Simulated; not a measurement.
## Two structures, one formula

The two ends of one reaction step of CH$_{9}$NOSi, closed shell (PBE0-D4/def2-TZVP).

A:

```
13
angstrom
Si 0.9888 0.9923 -0.5434
N -1.3642 -1.1474 1.5321
H 1.9942 0.9946 0.5577
H 1.4654 1.9563 -1.5787
O -0.4860 1.4993 0.0339
H -1.2805 -1.1138 2.5404
C 0.7538 -0.7086 -1.2317
H -2.2778 -1.5302 1.3227
H -1.3508 -0.1906 1.1927
H -0.5582 2.4220 0.2805
H 0.3387 -1.3593 -0.4567
H 1.7091 -1.1200 -1.5680
H 0.0676 -0.6946 -2.0816
```

B:

```xyz
13
angstrom
Si -0.0843 1.3860 0.3860
N -1.2201 0.3196 1.0839
H 1.2849 0.9975 0.7879
H -0.3119 1.2724 -1.0790
O -0.1653 2.9633 0.8622
H 0.2789 -1.7735 -0.2979
C 0.9578 -2.1124 -1.0803
H -2.0802 0.0793 0.6224
H -1.2402 0.1015 2.0658
H -0.9759 3.4392 0.6763
H 1.4987 -2.9953 -0.7402
H 1.6688 -1.3190 -1.3103
H 0.3888 -2.3586 -1.9768
```

Program: an electronic-structure code. Basis: def2-TZVPP. Cores are frozen in the correlated methods. B3LYP uses VWN-RPA correlation.

**Question.** Which structure is lower at CCSD(T), and by how much? (Judge from chemistry; the value comes from the calculation.)

**Answer.** The calculation gives: B, by 0.569 eV (electronic energy, against the other). By their contacts, A is a complex of CH₆OSi ([CH3][SiH2][OH]) + NH₃ and B is a complex of SiNH₅O ([NH2][SiH2][OH]) + CH₄.

All methods give the same order:

```csv
method,E(B) − E(A) (eV)
SPW92,-0.490
PBE-D4,-0.506
BLYP-D4,-0.567
r2SCAN-D4,-0.571
B97M-V,-0.553
PBE0-D4,-0.528
B3LYP-D4,-0.583
r2SCAN0-D4,-0.578
BHLYP-D4,-0.614
CAM-B3LYP-D4,-0.602
wB97X-V,-0.570
wB97M-V,-0.570
B2PLYP,-0.607
PBE-QIDH,-0.570
RPA on PBE,-0.558
HF,-0.705
MP2,-0.589
CCSD,-0.585
CCSD(T),-0.569
```

No T1 diagnostic of these runs exceeds 0.010.

Labels in which every atom is bracketed show which atoms are joined, not bond orders.

For scale, one of the runs: CCSD(T)/def2-TZVPP, 261 basis functions, launched by `dft run in.yaml --threads 4 --pin off --events-out ev --progress --plain --max-ram 9574MiB`. The run took 2.8 min on 4 CPU threads of an Intel Xeon (shared host), with 6.2 GiB of host memory at its peak.
